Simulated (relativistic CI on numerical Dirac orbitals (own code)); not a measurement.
What each ingredient does to the levels of Fr⁸³⁺

Base calculation: Dirac-Coulomb-Breit CI, KLI orbitals optimised for each configuration, model QED (radiative potential, 1s self-energy scaled to tabulated hydrogen-like ionisation energies), unscaled Slater integrals.

CI space (outside the closed core 1s2): 2s², 2s2p, 2p², 2p3s, 2p3p, 2s3s, 2s3p, 2s3d, 2s4s, 2s4p, 2s4d, 2s4f, 2s5s, 2s5p, 3s², 2s5d, 2s5f, 2s5g, 3s3p, 3p². Levels of other configurations are missing.

The lowest level and the first level of each name with at least 55 % of one term (blank where a level has no safe partner in the second run):

| Level | Base (eV) | Shift (eV) |
| --- | --- | --- |
| 2s² ¹S0 | 0.0 | 0.0 |
| 2s2p ³P°0 | 235.0 | -11.5 |
| 2s2p ³P°1 | 274.1 | -11.5 |
| 2p² ³P0 | 646.9 | -20.6 |
| 2s2p ³P°2 | 3382.4 | -11.8 |
| 2s2p ¹P°1 | 3495.5 | -11.7 |
| 2p² ³P1 | 3738.4 | -11.7 |
| 2p² ¹D2 | 3755.7 | -11.4 |
| 2p² ³P2 | 6904.3 | -11.6 |
| 2p² ¹S0 | 6989.5 | -13.7 |
| 2s3s ³S1 | 16145.7 | -11.0 |
| 2s3s ¹S0 | 16191.7 | -7.8 |
| 2s3p ³P°1 | 16251.1 | -10.4 |
| 2s3p ³P°0 | 16252.6 | -11.9 |

At this charge energies of transitions that change n are usually good to better than 1 %, and those within a shell (Δn = 0) to a few per cent.

Task: One thing was changed in a second run, which moved the levels as shown. Which?
A. Breit term removed
B. configuration mixing switched off
C. QED terms removed

Result: B. Configuration mixing switched off. Without mixing, levels that were pushed by configurations of the same parity and J return to their single-configuration places.

LS names give the leading component of a level, which can be under half, so a name can repeat, a term be missing and a line seem to break the LS rules.

Time and hardware: of two timed runs behind this, the shorter took 1.8 s of wall time and the longer 1.9 s, on one thread (processor not recorded).
